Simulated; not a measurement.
A set of 12 reactions (substitution), with CCSD(T)/CBS values in kJ/mol:

```tsv
reaction	ΔE
`CC[O][InH][CH3]` + `[OH][Mg][SH]` → `C[O][Mg][SH]` + `C[O][InH][CH3]`	75.1
`OC(F)[O][GeH3]` + `C[SeH]` → `C[Se]C(O)F` + `[OH][GeH3]`	31.2
`CCC(F)(F)F` + `[OH][InH2]` → `CC[O][InH2]` + `FC(F)F`	82.9
`CCC(C)C#N` + NH₃ → `CCN` + `CCC#N`	44.6
`OC[SiH2][SiH3]` + HCl → `[SiH3][SiH2]CCl` + H₂O	-44.4
`C/C(O)=N\[SiH3]` + HCl → `C/C(Cl)=N\[SiH3]` + H₂O	33.9
`BCC=N` + CH₃OH → `COCC=N` + BH₃	88.8
`CC[NH][AlH2]` + `[OH][GeH2][SeH]` → `C[O][GeH2][SeH]` + `C[NH][AlH2]`	62.6
`CB[SiH2]CC` + `[SH][SnH3]` → `CC[S][SnH3]` + `CB[SiH3]`	37.2
`FCCOCF` + `O=CO` → `O=COCF` + `COCF`	34.3
`O=CC[SiH3]` + H₂S → `O=CCS` + SiH₄	50.1
`CCCC(C)C(C)C` + `[OH][Ti]([F])([SH])[Cl]` → `C[O][Ti]([F])([SH])[Cl]` + `CCCCC(C)C`	31.3
```

Calculated with an electronic-structure code (gas phase, PBE0-D4/def2-TZVP geometries, no zero-point term in ΔE). CBS: MP2 limit from def2 TZ/QZ plus the TZ coupled-cluster correction, frozen cores. This one scheme is used for every species. Double bonds are as drawn, so ΔE can hold a change between cis and trans. Functionals use def2-TZVPP. B3LYP here is the variant with VWN-RPA as its local correlation; programs differ in this. Elements past krypton have def2 core potentials. For Ge, In, Mg, Se, Sn, Ti outer-core shells are correlated without core-valence functions, which leaves a few kJ/mol of doubt a bond. Scalar relativity is left out up to krypton. Each species was taken in one conformer, which may not be the lowest.

Q: Give the mean, mean absolute and largest difference (level minus CCSD(T)/CBS, kJ/mol) for: r2SCAN-D4, PBE0-D4, B3LYP-D4, ωB97X-V, ωB97M-V, PBE, r2SCAN, PBE0, HF/def2-TZVPP, SCS-MP2/def2-TZVPP, CCSD(T)/def2-TZVPP, HF/def2-QZVPP, HF/CBS(def2), CCSD/CBS(def2). (Best estimate.)

A: The calculation gave: 
```json
{"level": "r2SCAN-D4", "mean": "0.2", "mean absolute": "4.2", "largest": "8.4"}
{"level": "PBE0-D4", "mean": "0.0", "mean absolute": "3.9", "largest": "-6.7"}
{"level": "B3LYP-D4", "mean": "-3.3", "mean absolute": "5.8", "largest": "-9.8"}
{"level": "ωB97X-V", "mean": "-0.1", "mean absolute": "5.3", "largest": "11.8"}
{"level": "ωB97M-V", "mean": "1.6", "mean absolute": "3.5", "largest": "9.0"}
{"level": "PBE", "mean": "-3.0", "mean absolute": "6.6", "largest": "-14.1"}
{"level": "r2SCAN", "mean": "0.0", "mean absolute": "4.8", "largest": "8.8"}
{"level": "PBE0", "mean": "-0.4", "mean absolute": "5.5", "largest": "-11.9"}
{"level": "HF/def2-TZVPP", "mean": "-2.3", "mean absolute": "12.7", "largest": "24.7"}
{"level": "SCS-MP2/def2-TZVPP", "mean": "-1.6", "mean absolute": "2.8", "largest": "-6.6"}
{"level": "CCSD(T)/def2-TZVPP", "mean": "0.2", "mean absolute": "3.4", "largest": "6.8"}
{"level": "HF/def2-QZVPP", "mean": "-2.6", "mean absolute": "12.7", "largest": "23.9"}
{"level": "HF/CBS(def2)", "mean": "-2.6", "mean absolute": "12.7", "largest": "23.8"}
{"level": "CCSD/CBS(def2)", "mean": "0.7", "mean absolute": "1.4", "largest": "3.2"}
```

The largest T1 diagnostic in the set is 0.025, for `[OH][Ti]([F])([SH])[Cl]` (customary mark 0.02).

CCSD(T)/CBS is a level of theory with its own doubt, and the functionals carry their triple-zeta basis error, so these figures describe this set and don't rank the functionals.

Wall times of runs on species here (2 to 26 atoms): PBE0-D4/def2-TZVPP single point (46 runs), 0.2 to 16 s each on 2 to 6 threads, plus one NVIDIA H100 GPU for 5 of the runs; r2SCAN-D4/def2-TZVPP single point (46 runs), 0.45 to 20 s each on 2 to 6 threads, plus one NVIDIA H100 GPU for 5 of the runs; wB97X-V/def2-TZVPP single point (46 runs), 0.45 to 18 s each on 2 to 6 threads, plus one NVIDIA H100 GPU for 5 of the runs; CCSD(T)/def2-QZVPP single point (12 runs), 0.95 s to 8 min each on 2 to 4 threads, plus one NVIDIA H100 GPU for 2 of the runs; CCSD(T)/def2-TZVPP single point (46 runs), 0.25 s to 10 min each on 2 to 6 threads, plus one NVIDIA H100 GPU for 10 of the runs; PBE0-D4/def2-TZVP vibrational analysis (32 runs), 0.8 s to 5.3 min each on 2 to 4 threads, plus one NVIDIA H100 GPU for 3 of the runs. They ran on various AMD EPYC, Arm Neoverse and Intel Xeon processors (where recorded). Some hosts and some GPUs were shared, and the program was a development build.
